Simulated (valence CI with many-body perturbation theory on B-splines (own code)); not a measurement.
Results of a calculation; reference values are marked as such.
Level structure of Cn8+

Method: valence CI with perturbative core correlation (CI+MBPT): four valence electrons over a frozen Dirac-Fock core [Rn] 5f14, a basis of 7 s, 7 p, 8 d, 6 f, 4 g, 1 h functions for each j, with the one-electron correlation potential Σ1, the two-electron term Σ2, the three-electron term Σ3, Breit, model QED; selected CI, second order for the rest, scaled by the run's own slope (own B-spline code, finite nucleus).

No measured levels were compared; by estimate terms of the open shell hold to 2 to 4 % of their energy, and close levels can change places; different configurations can be misplaced against each other by 1,000 to 8,000 cm⁻¹. Only levels of the ground parity were solved; by the run's estimate the other parity begins above the list, which can be wrong where configurations are misplaced. The start configuration was taken from a lighter ion of the sequence.

Levels 1 to 33 of 33, with energies above the lowest level, (6d3/2^4) J=0. "Leading %" is the weight of the configuration and term that name the level; weights of strongly mixed levels are sums over their largest components and can fall short, so below about 35 % the name and the second component can differ from the true leading terms, or belong to a minority configuration. In the jj column 3d3/2^4 stands for four electrons in 3d with j = 3/2.

| No. | Configuration | Term | J | E (cm⁻¹) | Leading % | Leading jj | g | Second component |
| --- | --- | --- | --- | --- | --- | --- | --- | --- |
| 1 | 6d⁴ | ³P | 0 | 0.0 | 57 | 6d3/2^4 (95 %) |  | 32 % 6d⁴ ⁵D |
| 2 | 6d⁴ | ⁵D | 1 | 28344 | 63 | 6d3/2^3 6d5/2 (96 %) | 1.500 | 36 % 6d⁴ ³P |
| 3 | 6d⁴ | ⁵D | 2 | 40266 | 51 | 6d3/2^3 6d5/2 (82 %) | 1.282 | 14 % 6d⁴ ³F |
| 4 | 6d⁴ | ³F | 4 | 41414 | 30 | 6d3/2^3 6d5/2 (96 %) | 1.096 | 23 % 6d⁴ ³H |
| 5 | 6d⁴ | ⁵D | 3 | 44512 | 30 | 6d3/2^3 6d5/2 (86 %) | 1.188 | 27 % 6d⁴ ³F |
| 6 | 6d⁴ | ⁵D | 0 | 66221 | 63 | 6d3/2^2 6d5/2^2 (94 %) |  | 18 % 6d⁴ ¹S |
| 7 | 6d⁴ | ⁵D | 2 | 67772 | 38 | 6d3/2^2 6d5/2^2 (85 %) | 1.168 | 24 % 6d⁴ ³F |
| 8 | 6d⁴ | ³H | 4 | 69396 | 40 | 6d3/2^2 6d5/2^2 (94 %) | 1.156 | 40 % 6d⁴ ⁵D |
| 9 | 6d⁴ | ⁵D | 3 | 70659 | 45 | 6d3/2^2 6d5/2^2 (85 %) | 1.131 | 39 % 6d⁴ ³G |
| 10 | 6d⁴ | ³H | 5 | 75762 | 68 | 6d3/2^2 6d5/2^2 (99 %) | 1.085 | 31 % 6d⁴ ³G |
| 11 | 6d⁴ | ³P | 1 | 76416 | 46 | 6d3/2^2 6d5/2^2 (89 %) | 1.167 | 32 % 6d⁴ ³D |
| 12 | 6d⁴ | ³H | 6 | 79484 | 51 | 6d3/2^2 6d5/2^2 (98 %) | 1.086 | 48 % 6d⁴ ¹I |
| 13 | 6d⁴ | ³D | 2 | 82188 | 34 | 6d3/2^2 6d5/2^2 (91 %) | 1.133 | 31 % 6d⁴ ³P |
| 14 | 6d⁴ | ³F | 3 | 82418 | 44 | 6d3/2^2 6d5/2^2 (92 %) | 1.106 | 28 % 6d⁴ ³D |
| 15 | 6d⁴ | ³G | 4 | 83281 | 57 | 6d3/2^2 6d5/2^2 (96 %) | 1.034 | 36 % 6d⁴ ¹G |
| 16 | 6d⁴ | ³F | 2 | 93924 | 47 | 6d3/2^2 6d5/2^2 (88 %) | 0.992 | 27 % 6d⁴ ³P |
| 17 | 6d⁴ | ³F | 4 | 98070 | 59 | 6d3/2^2 6d5/2^2 (77 %) | 1.227 | 17 % 6d⁴ ⁵D |
| 18 | 6d⁴ | ³P | 2 | 107500 | 41 | 6d3/2^2 6d5/2^2 (78 %) | 1.218 | 28 % 6d⁴ ¹D |
| 19 | 6d⁴ | ³F | 3 | 108550 | 44 | 6d3/2 6d5/2^3 (93 %) | 1.163 | 23 % 6d⁴ ⁵D |
| 20 | 6d⁴ | ¹G | 4 | 109390 | 31 | 6d3/2 6d5/2^3 (76 %) | 1.126 | 22 % 6d⁴ ⁵D |
| 21 | 6d⁴ | ³D | 1 | 112500 | 55 | 6d3/2 6d5/2^3 (86 %) | 0.852 | 22 % 6d⁴ ³P |
| 22 | 6d⁴ | ³G | 5 | 114440 | 67 | 6d3/2 6d5/2^3 (98 %) | 1.148 | 31 % 6d⁴ ³H |
| 23 | 6d⁴ | ³P | 0 | 116080 | 57 | 6d3/2 6d5/2^3 (49 %) |  | 38 % 6d⁴ ¹S |
| 24 | 6d⁴ | ¹I | 6 | 116460 | 51 | 6d3/2 6d5/2^3 (98 %) | 1.080 | 48 % 6d⁴ ³H |
| 25 | 6d³7s | ⁵F | 1 | 119660 | 60 | 6d3/2^3 7s (81 %) | 0.279 | 25 % 6d³7s ³D |
| 26 | 6d⁴ | ³F | 2 | 120360 | 53 | 6d3/2 6d5/2^3 (81 %) | 1.021 | 33 % 6d⁴ ³P |
| 27 | 6d⁴ | ¹F | 3 | 122950 | 39 | 6d3/2 6d5/2^3 (93 %) | 1.090 | 33 % 6d⁴ ³D |
| 28 | 6d³7s | ⁵F | 2 | 125760 | 42 | 6d3/2^3 7s (80 %) | 1.091 | 22 % 6d³7s ³D |
| 29 | 6d⁴ | ³P | 1 | 134300 | 85 | 6d3/2 6d5/2^3 (92 %) | 1.440 | 6 % 6d⁴ ³D |
| 30 | 6d⁴ | ¹S | 0 | 135240 | 72 | 6d3/2^2 6d5/2^2 (44 %) |  | 22 % 6d⁴ ³P |
| 31 | 6d⁴ | ³F | 3 | 135410 | 67 | 6d3/2 6d5/2^3 (96 %) | 1.070 | 24 % 6d⁴ ¹F |
| 32 | 6d⁴ | ¹G | 4 | 137200 | 66 | 6d3/2 6d5/2^3 (90 %) | 1.048 | 21 % 6d⁴ ³F |
| 33 | 6d⁴ | ¹D | 2 | 139470 | 59 | 6d3/2 6d5/2^3 (67 %) | 1.126 | 26 % 6d⁴ ³P |

The ionisation energy to 6d³ ⁴F3/2 of the next ion comes out as 120.37 eV. All 33 levels together are meant to be complete up to 140820 cm⁻¹.

The calculation behind this took 1.8 min of wall time on one thread of Arm Neoverse V2. The host was shared, so the time is rough.
